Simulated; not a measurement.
Reactions of ClFZn, SMILES `[F][Zn][Cl]`.

Program: an electronic-structure code. Geometries: PBE0-D4/def2-TZVP. ΔE: electronic, gas phase. CCSD(T)/CBS is the MP2 limit (def2-TZVPP, def2-QZVPP) plus CCSD(T) − MP2 in def2-TZVPP, frozen cores. This one scheme is used for every species, atoms too. Functionals use def2-TZVPP. Open shells (•) are unrestricted, without spin–orbit coupling. Spin–orbit coupling would lower the free atoms: a little for F. Bonds to Br, Zn are less sure, by a few kJ/mol each and by 10 to 20 or more in all where they break to atoms, as the def2 sets lack core-valence functions. Scalar relativity is left out up to krypton. One conformer a species, not always the lowest.

| reaction | ωB97M-V (kJ/mol) | LDA (SPW92) (kJ/mol) | B2PLYP (kJ/mol) |
| --- | --- | --- | --- |
| `[F][Zn][Cl]` + CH₃SH → `C[S][Zn][Cl]` + H–F | -19 | -29 | -15 |
| `[F][Zn][Cl]` + `O[SiH3]` → `[SiH3][O][Zn][Cl]` + H–F | 10 | 8 | 9 |
| `[F][Zn][Cl]` + HBr → `[Cl][Zn][Br]` + H–F | -81 | -78 | -77 |
| `[F][Zn][Cl]` → F• + `[Cl][Zn]`• | 502 | 594 | 495 |
| `[F][Zn][Cl]` + CH₃SH → `C[S][Zn][F]` + HCl | 43 | 30 | 43 |
| `[F][Zn][Cl]` + CH₃OH → `C[O][Zn][Cl]` + H–F | 40 | 30 | 38 |
| `[F][Zn][Cl]` + `CC(C)(C)O` → `CC(C)(C)[O][Zn][F]` + HCl | 97 | 82 | 93 |
| `[F][Zn][Cl]` + `CCO` → `CC[O][Zn][Cl]` + H–F | 39 | 29 | 36 |
| `[F][Zn][Cl]` + HBr → `[F][Zn][Br]` + HCl | -17 | -15 | -16 |
| `[F][Zn][Cl]` + `O[SiH3]` → `[F][Zn][O][SiH3]` + HCl | 76 | 71 | 70 |

Problem. Give the CCSD(T)/CBS values in the same order. (An estimate is asked.)

Solution. The program gave: -21, 5, -85, 520, 44, 37, 95, 34, -18, 73 kJ/mol.

Largest T1 diagnostic: 0.017, for `[F][Zn][O][SiH3]`.

Wall times of runs on species here (2 to 16 atoms): PBE0-D4/def2-TZVPP single point (19 runs), 0.15 to 6 s each on 2 to 4 threads, plus one NVIDIA H100 GPU for one of the runs; PBE0-D4/def2-TZVP vibrational analysis (18 runs), 1.2 s to 4.9 min each on 2 to 4 threads, plus one NVIDIA H100 GPU for one of the runs. They ran on various AMD EPYC, Arm Neoverse and Intel Xeon processors (where recorded). Some hosts and some GPUs were shared with other jobs. The program was a development build.
